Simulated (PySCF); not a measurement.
Compound: C₃H₉BO.
Numbering: `[CH3:1][B:2]([CH3:3])[CH2:4][OH:5]` (hydrogens: H6, H7, H8 on C1; H9, H10, H11 on C3; H12, H13 on C4; H14 on O5)

Method: PySCF, PBE0-D3(BJ)/def2-SVP geometry optimisation, gas phase; density fitting, grid level 1; the optimiser is geomeTRIC in internal coordinates, started from a GFN2-xTB structure with every atom displaced at random (about 0.01 Å).

Step 0: E = -5969.8056 eV
```
atom  x, y, z in Å  |  force x, y, z in eV/Å
C1     -1.2850   -1.1961   -0.0357   -0.508   1.586  -0.214
B2     -0.2682   -0.0406    0.2868    0.853  -0.031  -0.085
C3     -0.7410    1.4063    0.6832    1.027  -0.616   0.522
C4      1.3196   -0.3831    0.2145   -1.451   1.158  -0.028
O5      2.1327    0.7291    0.4331   -0.577   0.664   0.191
H6     -1.7883   -0.9492   -0.9969    0.168  -0.037   0.142
H7     -2.1000   -1.2044    0.6928   -0.228  -0.071   0.262
H8     -0.8601   -2.1614   -0.1193    0.591  -1.475  -0.136
H9     -1.7524    1.6490    0.4535   -1.255   0.188  -0.312
H10    -0.6285    1.5102    1.7832    0.036  -0.124  -0.088
H11    -0.0767    2.1667    0.2806    0.356   0.317  -0.213
H12     1.5248   -0.8332   -0.7546    0.000  -0.503  -0.703
H13     1.4796   -1.1600    0.9503    0.164  -0.855   0.687
H14     3.0362    0.4515    0.4009    0.824  -0.201  -0.025
```

**Question.** Estimate the geometry and energy of step 1. (The exact step hangs on the optimiser's Hessian estimate; all steps are aligned on step 0, rigid shifts and turns removed.)

**Answer.** E = -5969.9303 eV, largest force 0.377 eV/Å
```
atom  x, y, z in Å  |  force x, y, z in eV/Å
C1     -1.2812   -1.1816   -0.0575    0.170  -0.289  -0.116
B2     -0.2591   -0.0354    0.2727    0.016  -0.023   0.179
C3     -0.7154    1.4118    0.6478   -0.263   0.096   0.050
C4      1.2775   -0.3748    0.2685    0.178  -0.287   0.030
O5      2.0952    0.7343    0.5339    0.222   0.037  -0.050
H6     -1.8476   -0.8973   -0.9608   -0.050   0.021  -0.040
H7     -2.0373   -1.2777    0.7392   -0.010   0.009   0.029
H8     -0.8276   -2.1768   -0.2432   -0.131   0.231   0.081
H9     -1.7904    1.6356    0.5245    0.175  -0.070  -0.050
H10    -0.4758    1.5327    1.7214    0.039  -0.002   0.036
H11    -0.1042    2.1818    0.1519    0.030  -0.024  -0.032
H12     1.4750   -0.8299   -0.7334    0.035   0.043   0.064
H13     1.4634   -1.2209    0.9883   -0.181   0.244  -0.224
H14     3.0203    0.4832    0.4190   -0.229   0.015   0.044
```

The energy changes by -0.1247 eV. The first-order estimate −F·Δx gives -0.3002 eV and the mean of the old and new forces, exact on a quadratic surface, -0.1169 eV. The step makes an angle of 78° with the force vector and moves no atom by more than 0.166 Å.

The cost below is that of the whole optimisation. Hardware: one thread, Arm Neoverse V1 (aarch64), no GPU, shared host. Cost: 24 s wall, 0.47 GiB resident at most.
